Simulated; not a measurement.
Reactions of CH2BrF (`FCBr`).

Program: an electronic-structure code. Geometries: PBE0-D4/def2-TZVP. ΔE: electronic, gas phase. CCSD(T)/CBS is the MP2 limit (def2-TZVPP, def2-QZVPP) plus CCSD(T) − MP2 in def2-TZVPP, frozen cores. This one scheme is used for every species, atoms too. Open shells (•) are unrestricted, without spin–orbit coupling. Spin–orbit coupling would lower the free atoms: a little for Cl. For Br, Se outer-core shells are correlated without core-valence functions, so the limit isn't a true one: a few kJ/mol of doubt a bond, and 10 to 20 or more in all where bonds break to atoms. Scalar relativity is left out up to krypton. Each species was taken in one conformer, which may not be the lowest.

Question: Order these by ΔE at CCSD(T)/CBS, lowest first. (Best estimate.)
A. `FCBr` + `B[SeH]` → `B[Se]CF` + HBr
B. `FCBr` + Cl• → `F[CH]Br`• + HCl
C. `FCBr` + CH₄ → `CCBr` + H–F
D. `FCBr` + `O[SiH3]` → `O[SiH2]CBr` + H–F

Answer: D (-23.9 kcal/mol), C (-13.3 kcal/mol), A (-2.9 kcal/mol), B (-0.2 kcal/mol).

Largest T1 diagnostic: 0.014, for `F[CH]Br`•.

Wall times of runs on species here: PBE0-D4/def2-TZVP vibrational analysis (11 runs), 1.2 s to 2.4 min each. They ran on 2 to 4 threads of various AMD EPYC, Arm Neoverse and Intel Xeon processors (where recorded). Some shared hosts; development build.
